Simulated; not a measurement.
The gradient vanishes at this geometry of CH2Cl2Si (point group C1).

```xyz
6

Si     1.1916    -0.2039    -0.8994
Cl    -0.4778     1.4923    -0.5035
Cl    -1.8098    -1.2122    -0.3421
C     -0.4235    -0.2664     0.1738
H      1.9743     0.3362     0.3112
H     -0.4548    -0.1460     1.2600
```
Charge 0, spin multiplicity 1.

Q: A frequency calculation with PBE/def2-TZVP, restricted follows. What does it show?

A: Minimum. Harmonic wavenumbers (cm⁻¹): 193, 225, 282, 489, 528, 598, 765, 793, 987, 1168, 1955, 3082. Another start of this set ends 2.94 eV lower at this level (C=[Si](Cl)Cl; C2v).
